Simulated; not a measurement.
## Relative stability

The two ends of one reaction step of C₃H₁₁In, closed shell (PBE0-D4/def2-TZVP).

A:

```
atom    x (Å)    y (Å)    z (Å)
 In1  -0.0805  -0.3293  -0.0143
  C2   1.6304  -0.6759   1.2675
  C3   0.1604  -0.4079  -2.1637
  C4  -2.0322  -0.0051   0.8629
  H5   0.8122   2.3464   0.2812
  H6   0.2257   2.5144  -0.1536
  H7   2.5566  -0.3528   0.7892
  H8   1.7183  -1.7456   1.4762
  H9   1.5221  -0.1583   2.2222
 H10   0.2263  -1.4500  -2.4880
 H11  -0.6814   0.0554  -2.6802
 H12   1.0827   0.0913  -2.4672
 H13  -2.6946   0.5258   0.1775
 H14  -1.9533   0.5607   1.7929
 H15  -2.4927  -0.9687   1.0974
```

B:

```
15
angstrom
In -0.6538 0.8286 -0.5776
C 1.7817 -0.1558 1.3528
C 0.2105 -0.3601 -2.1591
C -2.1289 -0.0176 0.7538
H 1.6922 0.9193 1.1811
H -0.2233 2.5048 -0.4230
H 2.0959 -0.6559 0.4370
H 0.8312 -0.5678 1.6959
H 2.5315 -0.3163 2.1271
H 0.2245 -1.4177 -1.8910
H -0.3862 -0.2509 -3.0687
H 1.2263 -0.0325 -2.3848
H -3.1308 0.2570 0.4134
H -2.0055 0.3713 1.7660
H -2.0651 -1.1064 0.7773
```

Program: an electronic-structure code. Basis: def2-TZVPP. Cores are frozen in the correlated methods. Filled d shells of the heavier atoms are correlated. Core potentials replace the inner electrons of the atoms past krypton. The def2 sets are not built for correlating such inner shells, so the correlated values are less sure here. B3LYP uses VWN-RPA correlation.

Q: Which structure is lower at CCSD(T), and by how much? (Judge from chemistry; the value comes from the calculation.)

A: The calculation gives: B, by 11.85 kcal/mol (electronic energy, against the other). By their contacts, A is a complex of C₃H₉In ([CH3][In]([CH3])[CH3]) + H₂ and B is a complex of C₂H₇In ([CH3][InH][CH3]) + CH₄.

All methods give the same order:

| method | E(B) − E(A) (kcal/mol) |
| --- | --- |
| SPW92 | -12.96 |
| PBE-D4 | -11.81 |
| BLYP-D4 | -12.06 |
| r2SCAN-D4 | -12.74 |
| B97M-V | -16.61 |
| PBE0-D4 | -12.86 |
| B3LYP-D4 | -13.05 |
| r2SCAN0-D4 | -13.35 |
| BHLYP-D4 | -14.42 |
| CAM-B3LYP-D4 | -13.86 |
| wB97X-V | -13.10 |
| wB97M-V | -12.72 |
| B2PLYP | -12.28 |
| PBE-QIDH | -12.32 |
| RPA on PBE | -11.73 |
| HF | -16.96 |
| MP2 | -10.06 |
| CCSD | -12.78 |
| CCSD(T) | -11.85 |

The T1 diagnostic stays at or below 0.012.

Labels in which every atom is bracketed show which atoms are joined, not bond orders.

For scale, one of the runs: CCSD(T)/def2-TZVPP, 297 basis functions, launched by `dft run in.yaml --threads 8 --pin off --events-out ev --progress --plain --max-ram 19148MiB`. Hardware: 8 CPU threads of an Arm Neoverse V2, shared host. Wall time 3.7 min; peak host memory 11 GiB.
